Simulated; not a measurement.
A short molecular-dynamics run on CH5FInN, SMILES `N[CH](F)[InH2]`.

```yaml
crystal:
  periodic: [false, false, false]
  atoms:
    - {symbol: N, position_ang: [-0.837288, 1.171630, 0.215666]}
    - {symbol: C, position_ang: [0.284977, 0.537065, -0.330807]}
    - {symbol: F, position_ang: [1.505273, 0.894418, 0.340846]}
    - {symbol: In, position_ang: [0.188330, -1.640741, -0.144815]}
    - {symbol: H, position_ang: [-0.814244, 2.182651, 0.150310]}
    - {symbol: H, position_ang: [-1.048732, 0.892952, 1.163131]}
    - {symbol: H, position_ang: [0.432081, 0.882939, -1.355442]}
    - {symbol: H, position_ang: [0.722504, -2.694027, -1.398080]}
    - {symbol: H, position_ang: [-0.432901, -2.226896, 1.359201]}
basis:
  gaussian: {orbitals: def2-SVP}
hamiltonian: {xc: {name: BLYP}}
md: {timestep: 0.5 fs, n_steps: 30, ensemble: nvt_nose_hoover, temperature: 500, initial_velocities: maxwell_boltzmann, seed: 23}
```

```sh
$ dft run in.yaml --threads 4 --pin off --events-out ev --progress --plain --max-ram 10444MiB
```

```json
{"step": "0", "time (fs)": "0.0", "potential energy (eV)": "-10490.9615", "kinetic (eV)": "0.4524", "T (K)": "500", "conserved (eV)": "-10490.5091"}
{"step": "1", "time (fs)": "0.5", "potential energy (eV)": "-10490.9352", "kinetic (eV)": "0.4267", "T (K)": "472", "conserved (eV)": "-10490.5085"}
{"step": "2", "time (fs)": "1.0", "potential energy (eV)": "-10490.8947", "kinetic (eV)": "0.3872", "T (K)": "428", "conserved (eV)": "-10490.5075"}
{"step": "3", "time (fs)": "1.5", "potential energy (eV)": "-10490.8550", "kinetic (eV)": "0.3483", "T (K)": "385", "conserved (eV)": "-10490.5067"}
{"step": "4", "time (fs)": "2.0", "potential energy (eV)": "-10490.8278", "kinetic (eV)": "0.3211", "T (K)": "355", "conserved (eV)": "-10490.5066"}
{"step": "5", "time (fs)": "2.5", "potential energy (eV)": "-10490.8140", "kinetic (eV)": "0.3068", "T (K)": "339", "conserved (eV)": "-10490.5072"}
{"step": "6", "time (fs)": "3.0", "potential energy (eV)": "-10490.8053", "kinetic (eV)": "0.2974", "T (K)": "329", "conserved (eV)": "-10490.5079"}
{"step": "7", "time (fs)": "3.5", "potential energy (eV)": "-10490.7908", "kinetic (eV)": "0.2825", "T (K)": "312", "conserved (eV)": "-10490.5083"}
{"step": "8", "time (fs)": "4.0", "potential energy (eV)": "-10490.7645", "kinetic (eV)": "0.2565", "T (K)": "283", "conserved (eV)": "-10490.5081"}
{"step": "9", "time (fs)": "4.5", "potential energy (eV)": "-10490.7283", "kinetic (eV)": "0.2207", "T (K)": "244", "conserved (eV)": "-10490.5077"}
{"step": "10", "time (fs)": "5.0", "potential energy (eV)": "-10490.6890", "kinetic (eV)": "0.1821", "T (K)": "201", "conserved (eV)": "-10490.5071"}
{"step": "11", "time (fs)": "5.5", "potential energy (eV)": "-10490.6555", "kinetic (eV)": "0.1491", "T (K)": "165", "conserved (eV)": "-10490.5066"}
{"step": "12", "time (fs)": "6.0", "potential energy (eV)": "-10490.6355", "kinetic (eV)": "0.1294", "T (K)": "143", "conserved (eV)": "-10490.5063"}
{"step": "13", "time (fs)": "6.5", "potential energy (eV)": "-10490.6336", "kinetic (eV)": "0.1275", "T (K)": "141", "conserved (eV)": "-10490.5062"}
{"step": "14", "time (fs)": "7.0", "potential energy (eV)": "-10490.6506", "kinetic (eV)": "0.1445", "T (K)": "160", "conserved (eV)": "-10490.5064"}
{"step": "15", "time (fs)": "7.5", "potential energy (eV)": "-10490.6841", "kinetic (eV)": "0.1777", "T (K)": "196", "conserved (eV)": "-10490.5068"}
{"step": "16", "time (fs)": "8.0", "potential energy (eV)": "-10490.7283", "kinetic (eV)": "0.2213", "T (K)": "245", "conserved (eV)": "-10490.5073"}
{"step": "17", "time (fs)": "8.5", "potential energy (eV)": "-10490.7749", "kinetic (eV)": "0.2675", "T (K)": "296", "conserved (eV)": "-10490.5079"}
{"step": "18", "time (fs)": "9.0", "potential energy (eV)": "-10490.8150", "kinetic (eV)": "0.3071", "T (K)": "339", "conserved (eV)": "-10490.5084"}
{"step": "19", "time (fs)": "9.5", "potential energy (eV)": "-10490.8411", "kinetic (eV)": "0.3331", "T (K)": "368", "conserved (eV)": "-10490.5086"}
{"step": "20", "time (fs)": "10.0", "potential energy (eV)": "-10490.8506", "kinetic (eV)": "0.3431", "T (K)": "379", "conserved (eV)": "-10490.5083"}
{"step": "21", "time (fs)": "10.5", "potential energy (eV)": "-10490.8482", "kinetic (eV)": "0.3416", "T (K)": "378", "conserved (eV)": "-10490.5076"}
{"step": "22", "time (fs)": "11.0", "potential energy (eV)": "-10490.8448", "kinetic (eV)": "0.3390", "T (K)": "375", "conserved (eV)": "-10490.5069"}
{"step": "23", "time (fs)": "11.5", "potential energy (eV)": "-10490.8509", "kinetic (eV)": "0.3454", "T (K)": "382", "conserved (eV)": "-10490.5068"}
{"step": "24", "time (fs)": "12.0", "potential energy (eV)": "-10490.8687", "kinetic (eV)": "0.3629", "T (K)": "401", "conserved (eV)": "-10490.5073"}
{"step": "25", "time (fs)": "12.5", "potential energy (eV)": "-10490.8903", "kinetic (eV)": "0.3837", "T (K)": "424", "conserved (eV)": "-10490.5082"}
{"step": "26", "time (fs)": "13.0", "potential energy (eV)": "-10490.9021", "kinetic (eV)": "0.3951", "T (K)": "437", "conserved (eV)": "-10490.5088"}
{"step": "27", "time (fs)": "13.5", "potential energy (eV)": "-10490.8940", "kinetic (eV)": "0.3871", "T (K)": "428", "conserved (eV)": "-10490.5089"}
{"step": "28", "time (fs)": "14.0", "potential energy (eV)": "-10490.8640", "kinetic (eV)": "0.3577", "T (K)": "395", "conserved (eV)": "-10490.5085"}
{"step": "29", "time (fs)": "14.5", "potential energy (eV)": "-10490.8179", "kinetic (eV)": "0.3124", "T (K)": "345", "conserved (eV)": "-10490.5078"}
{"step": "30", "time (fs)": "15.0", "potential energy (eV)": "-10490.7659", "kinetic (eV)": "0.2613", "T (K)": "289", "conserved (eV)": "-10490.5071"}
```

Velocities are drawn at the set temperature; a run this short doesn't reach equilibrium.

Frames (Å, forces in eV/Å):

```xyz
9
time=0.0 fs
N    -0.837    1.172    0.216   -0.424   -0.340   -0.435
C     0.285    0.537   -0.331   -0.052    0.118    0.026
F     1.505    0.894    0.341    0.647    0.028    0.328
In    0.188   -1.641   -0.145   -0.034   -0.134   -0.034
H    -0.814    2.183    0.150   -0.026    0.719   -0.013
H    -1.049    0.893    1.163   -0.166   -0.137    0.670
H     0.432    0.883   -1.355    0.033    0.122   -0.604
H     0.723   -2.694   -1.398    0.125   -0.245   -0.246
H    -0.433   -2.227    1.359   -0.103   -0.130    0.309
9
time=0.5 fs
N    -0.836    1.174    0.214   -0.321   -0.437   -1.025
C     0.281    0.537   -0.326    0.160    0.257   -0.535
F     1.506    0.893    0.340    0.654    0.015    0.412
In    0.189   -1.640   -0.145   -0.021   -0.220   -0.077
H    -0.818    2.179    0.153   -0.020    0.988   -0.004
H    -1.044    0.875    1.138   -0.442   -0.286    1.483
H     0.436    0.895   -1.355   -0.016   -0.030   -0.363
H     0.722   -2.708   -1.399    0.094   -0.170   -0.168
H    -0.433   -2.228    1.363   -0.089   -0.118    0.278
9
time=1.0 fs
N    -0.836    1.176    0.213   -0.253   -0.446   -1.482
C     0.277    0.537   -0.321    0.386    0.402   -1.093
F     1.506    0.891    0.338    0.658    0.002    0.489
In    0.189   -1.640   -0.145   -0.010   -0.310   -0.115
H    -0.821    2.177    0.156   -0.017    1.152    0.020
H    -1.040    0.856    1.116   -0.688   -0.419    2.148
H     0.439    0.907   -1.355   -0.067   -0.185   -0.119
H     0.721   -2.721   -1.401    0.063   -0.092   -0.088
H    -0.434   -2.230    1.367   -0.072   -0.103    0.240
9
time=1.5 fs
N    -0.835    1.178    0.211   -0.258   -0.406   -1.671
C     0.273    0.537   -0.316    0.619    0.541   -1.617
F     1.506    0.889    0.337    0.660   -0.014    0.561
In    0.189   -1.640   -0.145    0.000   -0.403   -0.147
H    -0.825    2.178    0.159   -0.016    1.185    0.056
H    -1.038    0.836    1.099   -0.867   -0.472    2.525
H     0.443    0.918   -1.355   -0.117   -0.333    0.105
H     0.721   -2.736   -1.403    0.031   -0.013   -0.009
H    -0.435   -2.232    1.371   -0.053   -0.085    0.196
9
time=2.0 fs
N    -0.834    1.180    0.209   -0.360   -0.363   -1.510
C     0.269    0.537   -0.311    0.849    0.665   -2.083
F     1.507    0.887    0.336    0.662   -0.030    0.625
In    0.189   -1.640   -0.145    0.007   -0.495   -0.172
H    -0.829    2.182    0.162   -0.014    1.082    0.102
H    -1.037    0.816    1.088   -0.953   -0.392    2.531
H     0.446    0.929   -1.355   -0.160   -0.465    0.292
H     0.721   -2.750   -1.405    0.002    0.063    0.067
H    -0.436   -2.234    1.377   -0.033   -0.065    0.149
9
time=2.5 fs
N    -0.833    1.181    0.207   -0.558   -0.354   -1.020
C     0.265    0.537   -0.307    1.070    0.770   -2.475
F     1.508    0.886    0.335    0.663   -0.047    0.682
In    0.190   -1.639   -0.145    0.011   -0.584   -0.192
H    -0.832    2.188    0.166   -0.009    0.859    0.151
H    -1.040    0.794    1.083   -0.944   -0.163    2.185
H     0.448    0.938   -1.355   -0.196   -0.575    0.432
H     0.720   -2.764   -1.407   -0.026    0.136    0.138
H    -0.437   -2.237    1.382   -0.012   -0.043    0.099
9
time=3.0 fs
N    -0.833    1.183    0.205   -0.828   -0.382   -0.306
C     0.261    0.537   -0.303    1.271    0.850   -2.784
F     1.508    0.884    0.334    0.664   -0.065    0.731
In    0.190   -1.639   -0.145    0.014   -0.667   -0.204
H    -0.836    2.197    0.170    0.001    0.551    0.197
H    -1.044    0.772    1.084   -0.857    0.187    1.596
H     0.451    0.946   -1.353   -0.222   -0.659    0.521
H     0.720   -2.777   -1.408   -0.051    0.204    0.202
H    -0.438   -2.239    1.388    0.009   -0.020    0.048
9
time=3.5 fs
N    -0.832    1.185    0.202   -1.135   -0.428    0.489
C     0.258    0.537   -0.300    1.447    0.904   -3.005
F     1.509    0.882    0.333    0.663   -0.082    0.774
In    0.190   -1.639   -0.145    0.013   -0.742   -0.210
H    -0.840    2.206    0.174    0.015    0.200    0.234
H    -1.050    0.750    1.088   -0.722    0.595    0.906
H     0.452    0.953   -1.350   -0.238   -0.716    0.557
H     0.719   -2.791   -1.409   -0.072    0.266    0.258
H    -0.439   -2.242    1.394    0.029    0.004   -0.003
9
time=4.0 fs
N    -0.832    1.187    0.200   -1.442   -0.470    1.247
C     0.255    0.538   -0.298    1.591    0.929   -3.138
F     1.510    0.880    0.332    0.661   -0.098    0.809
In    0.190   -1.639   -0.145    0.011   -0.809   -0.209
H    -0.843    2.217    0.179    0.034   -0.154    0.259
H    -1.058    0.730    1.094   -0.569    0.998    0.237
H     0.454    0.957   -1.346   -0.243   -0.745    0.540
H     0.719   -2.803   -1.410   -0.090    0.320    0.306
H    -0.440   -2.244    1.400    0.049    0.029   -0.052
9
time=4.5 fs
N    -0.832    1.188    0.197   -1.723   -0.496    1.894
C     0.252    0.539   -0.296    1.700    0.926   -3.183
F     1.511    0.878    0.332    0.656   -0.113    0.837
In    0.191   -1.639   -0.145    0.005   -0.865   -0.203
H    -0.847    2.227    0.184    0.055   -0.477    0.270
H    -1.068    0.712    1.102   -0.419    1.350   -0.336
H     0.454    0.960   -1.340   -0.237   -0.744    0.473
H     0.718   -2.815   -1.409   -0.105    0.367    0.346
H    -0.441   -2.247    1.405    0.068    0.053   -0.099
9
time=5.0 fs
N    -0.833    1.190    0.196   -1.959   -0.505    2.400
C     0.250    0.540   -0.295    1.770    0.894   -3.143
F     1.512    0.876    0.331    0.649   -0.125    0.857
In    0.191   -1.638   -0.145   -0.002   -0.911   -0.190
H    -0.850    2.235    0.190    0.076   -0.746    0.268
H    -1.078    0.697    1.108   -0.283    1.626   -0.782
H     0.454    0.962   -1.334   -0.220   -0.715    0.357
H     0.717   -2.826   -1.408   -0.116    0.407    0.376
H    -0.442   -2.249    1.411    0.085    0.076   -0.143
9
time=5.5 fs
N    -0.833    1.191    0.194   -2.140   -0.503    2.760
C     0.248    0.541   -0.294    1.799    0.835   -3.023
F     1.513    0.875    0.331    0.637   -0.135    0.870
In    0.191   -1.638   -0.145   -0.012   -0.945   -0.172
H    -0.854    2.242    0.197    0.096   -0.945    0.253
H    -1.090    0.686    1.112   -0.167    1.817   -1.098
H     0.454    0.961   -1.326   -0.191   -0.659    0.195
H     0.715   -2.836   -1.406   -0.123    0.438    0.398
H    -0.442   -2.251    1.416    0.101    0.097   -0.183
9
time=6.0 fs
N    -0.834    1.192    0.193   -2.261   -0.499    2.982
C     0.246    0.542   -0.294    1.789    0.750   -2.828
F     1.514    0.873    0.330    0.620   -0.141    0.876
In    0.191   -1.638   -0.145   -0.025   -0.968   -0.150
H    -0.857    2.247    0.204    0.114   -1.065    0.227
H    -1.101    0.680    1.114   -0.075    1.921   -1.290
H     0.453    0.959   -1.318   -0.152   -0.576   -0.010
H     0.714   -2.845   -1.403   -0.126    0.461    0.411
H    -0.443   -2.253    1.421    0.115    0.116   -0.218
9
time=6.5 fs
N    -0.836    1.193    0.193   -2.317   -0.498    3.073
C     0.245    0.544   -0.295    1.739    0.644   -2.566
F     1.516    0.871    0.330    0.598   -0.144    0.874
In    0.192   -1.638   -0.145   -0.039   -0.980   -0.123
H    -0.860    2.249    0.212    0.128   -1.101    0.193
H    -1.113    0.678    1.113   -0.008    1.942   -1.368
H     0.451    0.955   -1.310   -0.103   -0.471   -0.249
H     0.712   -2.852   -1.399   -0.126    0.476    0.415
H    -0.443   -2.255    1.425    0.127    0.132   -0.248
9
time=7.0 fs
N    -0.837    1.195    0.193   -2.305   -0.504    3.036
C     0.244    0.546   -0.296    1.655    0.521   -2.250
F     1.517    0.869    0.330    0.569   -0.143    0.863
In    0.192   -1.638   -0.145   -0.055   -0.980   -0.092
H    -0.862    2.249    0.220    0.138   -1.053    0.151
H    -1.125    0.681    1.108    0.031    1.879   -1.337
H     0.450    0.951   -1.303   -0.048   -0.350   -0.510
H     0.709   -2.859   -1.394   -0.122    0.483    0.410
H    -0.442   -2.256    1.428    0.138    0.146   -0.272
9
time=7.5 fs
N    -0.840    1.196    0.193   -2.221   -0.512    2.865
C     0.243    0.547   -0.297    1.540    0.390   -1.898
F     1.518    0.867    0.330    0.532   -0.140    0.843
In    0.192   -1.638   -0.145   -0.073   -0.969   -0.057
H    -0.864    2.246    0.229    0.144   -0.921    0.105
H    -1.136    0.688    1.100    0.038    1.732   -1.192
H     0.448    0.945   -1.297    0.009   -0.220   -0.773
H     0.707   -2.865   -1.388   -0.115    0.483    0.398
H    -0.442   -2.257    1.431    0.146    0.157   -0.291
9
time=8.0 fs
N    -0.842    1.197    0.194   -2.061   -0.515    2.553
C     0.243    0.549   -0.299    1.403    0.261   -1.535
F     1.520    0.865    0.330    0.486   -0.133    0.814
In    0.192   -1.638   -0.145   -0.092   -0.947   -0.020
H    -0.866    2.241    0.238    0.149   -0.709    0.056
H    -1.148    0.699    1.089    0.005    1.495   -0.929
H     0.446    0.940   -1.293    0.063   -0.092   -1.013
H     0.704   -2.869   -1.381   -0.105    0.474    0.377
H    -0.441   -2.257    1.434    0.152    0.165   -0.303
9
time=8.5 fs
N    -0.845    1.197    0.196   -1.820   -0.500    2.090
C     0.243    0.551   -0.302    1.252    0.146   -1.190
F     1.521    0.863    0.330    0.433   -0.125    0.776
In    0.193   -1.638   -0.145   -0.112   -0.914    0.019
H    -0.867    2.234    0.247    0.152   -0.426    0.005
H    -1.160    0.714    1.076   -0.075    1.169   -0.537
H     0.445    0.933   -1.291    0.106    0.023   -1.202
H     0.701   -2.872   -1.373   -0.091    0.457    0.348
H    -0.439   -2.258    1.435    0.155    0.170   -0.309
9
time=9.0 fs
N    -0.848    1.198    0.198   -1.499   -0.457    1.478
C     0.243    0.553   -0.304    1.096    0.055   -0.891
F     1.523    0.861    0.331    0.373   -0.114    0.730
In    0.193   -1.638   -0.145   -0.134   -0.871    0.061
H    -0.868    2.226    0.256    0.155   -0.089   -0.047
H    -1.171    0.732    1.062   -0.207    0.757   -0.021
H     0.443    0.927   -1.292    0.133    0.115   -1.313
H     0.698   -2.874   -1.365   -0.074    0.432    0.311
H    -0.438   -2.257    1.436    0.156    0.172   -0.308
9
time=9.5 fs
N    -0.852    1.199    0.200   -1.107   -0.380    0.743
C     0.244    0.555   -0.307    0.943   -0.006   -0.661
F     1.525    0.859    0.331    0.305   -0.102    0.675
In    0.193   -1.638   -0.145   -0.156   -0.817    0.104
H    -0.869    2.218    0.265    0.162    0.276   -0.098
H    -1.184    0.752    1.048   -0.387    0.282    0.596
H     0.442    0.921   -1.296    0.139    0.176   -1.325
H     0.694   -2.875   -1.355   -0.054    0.399    0.266
H    -0.436   -2.257    1.436    0.155    0.172   -0.300
9
time=10.0 fs
N    -0.856    1.200    0.202   -0.673   -0.274   -0.048
C     0.244    0.557   -0.310    0.797   -0.035   -0.511
F     1.527    0.857    0.331    0.233   -0.089    0.614
In    0.193   -1.638   -0.145   -0.177   -0.753    0.148
H    -0.869    2.210    0.274    0.173    0.632   -0.147
H    -1.197    0.772    1.035   -0.597   -0.213    1.248
H     0.442    0.916   -1.304    0.124    0.204   -1.231
H     0.690   -2.876   -1.345   -0.031    0.358    0.213
H    -0.433   -2.256    1.435    0.150    0.170   -0.286
9
time=10.5 fs
N    -0.859    1.200    0.204   -0.245   -0.159   -0.785
C     0.245    0.559   -0.313    0.663   -0.036   -0.440
F     1.528    0.855    0.332    0.158   -0.076    0.548
In    0.194   -1.638   -0.145   -0.199   -0.679    0.191
H    -0.869    2.204    0.282    0.188    0.936   -0.195
H    -1.212    0.792    1.025   -0.794   -0.662    1.829
H     0.441    0.911   -1.314    0.091    0.202   -1.038
H     0.687   -2.875   -1.335   -0.005    0.309    0.154
H    -0.430   -2.254    1.434    0.143    0.165   -0.265
9
time=11.0 fs
N    -0.863    1.201    0.207    0.111   -0.063   -1.329
C     0.246    0.561   -0.316    0.540   -0.019   -0.433
F     1.530    0.853    0.333    0.081   -0.063    0.478
In    0.194   -1.638   -0.145   -0.220   -0.596    0.233
H    -0.869    2.201    0.290    0.206    1.144   -0.241
H    -1.228    0.810    1.020   -0.917   -0.994    2.209
H     0.441    0.907   -1.327    0.043    0.180   -0.768
H     0.683   -2.873   -1.324    0.023    0.253    0.088
H    -0.427   -2.252    1.432    0.132    0.159   -0.237
9
time=11.5 fs
N    -0.867    1.201    0.208    0.331   -0.003   -1.571
C     0.247    0.563   -0.319    0.425    0.006   -0.468
F     1.532    0.851    0.333    0.006   -0.049    0.405
In    0.194   -1.638   -0.145   -0.239   -0.505    0.273
H    -0.868    2.200    0.297    0.224    1.223   -0.285
H    -1.247    0.826    1.020   -0.910   -1.159    2.281
H     0.441    0.903   -1.341   -0.011    0.146   -0.449
H     0.679   -2.871   -1.313    0.054    0.189    0.017
H    -0.424   -2.250    1.430    0.119    0.151   -0.203
9
time=12.0 fs
N    -0.871    1.202    0.210    0.387    0.030   -1.478
C     0.248    0.564   -0.322    0.316    0.031   -0.520
F     1.534    0.849    0.334   -0.067   -0.036    0.331
In    0.194   -1.638   -0.146   -0.257   -0.405    0.310
H    -0.866    2.202    0.304    0.238    1.159   -0.326
H    -1.268    0.839    1.025   -0.741   -1.150    2.017
H     0.441    0.899   -1.357   -0.065    0.109   -0.113
H     0.676   -2.869   -1.301    0.086    0.120   -0.059
H    -0.420   -2.247    1.426    0.103    0.142   -0.163
9
time=12.5 fs
N    -0.875    1.202    0.211    0.294    0.063   -1.111
C     0.249    0.566   -0.325    0.210    0.049   -0.567
F     1.535    0.847    0.335   -0.136   -0.023    0.257
In    0.194   -1.638   -0.146   -0.272   -0.300    0.343
H    -0.864    2.207    0.310    0.244    0.963   -0.364
H    -1.291    0.850    1.035   -0.430   -1.008    1.483
H     0.441    0.896   -1.373   -0.115    0.078    0.213
H     0.672   -2.866   -1.290    0.119    0.047   -0.137
H    -0.416   -2.245    1.423    0.084    0.131   -0.118
9
time=13.0 fs
N    -0.878    1.203    0.213    0.111    0.125   -0.594
C     0.251    0.568   -0.329    0.103    0.055   -0.592
F     1.537    0.845    0.336   -0.201   -0.010    0.184
In    0.195   -1.638   -0.146   -0.286   -0.191    0.372
H    -0.861    2.214    0.315    0.240    0.667   -0.395
H    -1.314    0.857    1.049   -0.028   -0.795    0.802
H     0.441    0.892   -1.388   -0.155    0.058    0.508
H     0.669   -2.863   -1.280    0.152   -0.028   -0.216
H    -0.412   -2.241    1.419    0.064    0.119   -0.069
9
time=13.5 fs
N    -0.882    1.203    0.214   -0.098    0.231   -0.054
C     0.252    0.570   -0.332   -0.008    0.049   -0.583
F     1.539    0.843    0.336   -0.262    0.002    0.113
In    0.195   -1.638   -0.146   -0.296   -0.081    0.396
H    -0.858    2.222    0.319    0.223    0.315   -0.420
H    -1.338    0.863    1.064    0.399   -0.567    0.103
H     0.440    0.889   -1.403   -0.184    0.049    0.755
H     0.667   -2.860   -1.269    0.185   -0.103   -0.294
H    -0.407   -2.238    1.415    0.043    0.106   -0.016
9
time=14.0 fs
N    -0.886    1.204    0.215   -0.277    0.371    0.417
C     0.253    0.572   -0.336   -0.125    0.029   -0.532
F     1.540    0.841    0.337   -0.319    0.013    0.044
In    0.195   -1.638   -0.146   -0.304    0.027    0.413
H    -0.854    2.232    0.322    0.194   -0.049   -0.435
H    -1.361    0.868    1.080    0.798   -0.363   -0.525
H     0.439    0.886   -1.415   -0.202    0.055    0.948
H     0.664   -2.858   -1.260    0.216   -0.175   -0.368
H    -0.403   -2.234    1.412    0.020    0.092    0.039
9
time=14.5 fs
N    -0.889    1.205    0.216   -0.396    0.526    0.770
C     0.254    0.574   -0.340   -0.247   -0.003   -0.437
F     1.542    0.839    0.338   -0.374    0.024   -0.022
In    0.195   -1.638   -0.146   -0.309    0.131    0.422
H    -0.850    2.241    0.324    0.156   -0.386   -0.440
H    -1.382    0.872    1.095    1.136   -0.200   -1.032
H     0.437    0.883   -1.425   -0.207    0.074    1.080
H     0.663   -2.855   -1.251    0.244   -0.241   -0.435
H    -0.398   -2.230    1.408   -0.003    0.077    0.095
9
time=15.0 fs
N    -0.893    1.206    0.217   -0.442    0.674    0.991
C     0.255    0.576   -0.343   -0.375   -0.048   -0.297
F     1.544    0.837    0.339   -0.425    0.035   -0.085
In    0.195   -1.638   -0.146   -0.309    0.225    0.421
H    -0.845    2.249    0.325    0.111   -0.670   -0.434
H    -1.400    0.875    1.107    1.398   -0.083   -1.403
H     0.434    0.881   -1.433   -0.201    0.105    1.150
H     0.662   -2.854   -1.244    0.268   -0.299   -0.493
H    -0.394   -2.226    1.404   -0.025    0.061    0.151
```

It took 29 s on 4 threads of an Arm Neoverse V1 on a shared host, with 0.14 GiB of host memory at the peak.
